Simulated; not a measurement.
input.yaml

```yaml
crystal:
  periodic: [false, false, false]
  atoms:
    - { symbol: Ga, position_ang: [0.0, 0.0, 0.0] }
    - { symbol: Cl, position_ang: [0.0, 0.0, 2.59] }
    - { symbol: H, position_ang: [1.3596, 0.0, -0.785] }
    - { symbol: C, position_ang: [-1.7147, 0.0, -0.99] }
    - { symbol: H, position_ang: [-2.2748, -0.9305, -0.7608] }
    - { symbol: H, position_ang: [-2.3188, 0.8797, -0.6846] }
    - { symbol: H, position_ang: [-1.513, 0.0508, -2.0803] }
    - { symbol: F, position_ang: [0.0836, -1.8961, 0.6306] }
    - { symbol: H, position_ang: [0.0624, -1.4154, 1.7691] }
basis:
  gaussian: { orbitals: def2-SVP }
hamiltonian:
  xc: pbe
  dispersion: d4
relax:
  f_tol: 0.15
  max_steps: 25
  restrain:
    - { distance: [0, 7], at: 1.7, k: 30.0 }
    - { distance: [8, 1], at: 1.37, k: 30.0 }
    - { distance: [0, 1], at: 3.44, k: 30.0 }
    - { distance: [8, 7], at: 2.12, k: 30.0 }
```

Command:

```bash
$ dft run input.yaml --threads 2 --pin off --max-ram 3072MiB --backend cpu --events-out ev --progress --plain --runs-dir out
```

Hardware: 2 threads of Arm Neoverse V1, with other jobs on the host.

Task: Roughly how long does this run take, and how much memory?

Result: 18 s, with a peak of 0.15 GiB, for 8 ionic steps.
